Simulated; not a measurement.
Species: CBr₃Cl, charge 0, singlet. CBr3Cl (tribromo(chloro)methane, SMILES BrC(Cl)(Br)Br).
B3LYP-D3(BJ)/def2-TZVP minimum from the program:
```xyz
5

Cl     1.9596    -0.6307    -0.2305
C      0.2885    -0.0929    -0.0339
Br     0.1629     1.8212    -0.4275
Br    -0.2939    -0.4149     1.8077
Br    -0.8703    -1.0840    -1.2624
```
Charge 0, spin multiplicity 1.

Atomisation energy term by term, kcal/mol (programs: the program). Open shells are spin-unrestricted; no spin-orbit coupling. Correlated methods leave the cores frozen (noble-gas shells, and filled d and f shells in the p block). No relativity. CBS(X,Y): correlation extrapolated as X^-3, Hartree-Fock from the larger set. A bracket is a step between two methods taken in the basis named. Spin-orbit terms, left out, reach several kcal/mol for Br and I, and more for heavier atoms.

```
term                                                basis  kcal/mol
-----------------------  --------------------------------  --------
Hartree-Fock                                   def2-QZVPP    142.01
CCSD correlation               CBS(def2-TZVPP,def2-QZVPP)    117.27
(T)                            CBS(def2-TZVPP,def2-QZVPP)     16.49
CCSDT(Q) - CCSD(T)                               def2-SVP      0.50
minus zero-point energy  B3LYP-D3(BJ)/def2-TZVP, harmonic     -4.66
sum: D0                                                       271.6
```
